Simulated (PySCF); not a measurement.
The aim was a calculation of cyclobutene (C4H6), singlet, at a GFN2-xTB geometry with MP2/3-21G run with PySCF.

The PySCF input:
```python
from pyscf import gto, scf, mp

mol = gto.M(
    atom='''
C 
C  1 1.328868
C  1 1.503430 2 94.229577
C  2 1.503430 1 94.229578 3 0.000000
H  1 1.075055 2 134.558342 4 180.000000
H  2 1.075055 1 134.558341 5 -0.000001
H  3 1.089009 1 115.347845 5 64.410522
H  3 1.089009 7 109.190671 1 131.795483
H  4 1.089009 2 115.347844 6 64.410523
H  4 1.089009 9 109.190671 2 131.795483
''',
    basis='3-21g',
    verbose=4,
    spin=1,
)

mf = scf.RHF(mol)
mf.kernel()

pt = mp.MP2(mf)
pt.kernel()
print('E(MP2) = %.10f' % pt.e_tot)
```

What the program printed (banner, timings and long lists left out):

```
Traceback (most recent call last):
  File "input.py", line 3, in <module>
  File "site-packages/pyscf/gto/mole.py", line 119, in M
  File "site-packages/pyscf/gto/mole.py", line 2604, in build
  File "site-packages/pyscf/gto/mole.py", line 2392, in nelec
RuntimeError: Electron number 30 and spin 1 are not consistent
Note mol.spin = 2S = Nalpha - Nbeta, not 2S+1
```

Task: Find the mistake and give the fix.

Result: spin was given the multiplicity 2S+1, but PySCF reads 2S. The program stops before any SCF cycle: `RuntimeError: Electron number 30 and spin 1 are not consistent`. Mend: spin=0.
```diff
     basis='3-21g',
-    spin=1,
 )
```
The mended run converges to -154.38834 Eh.
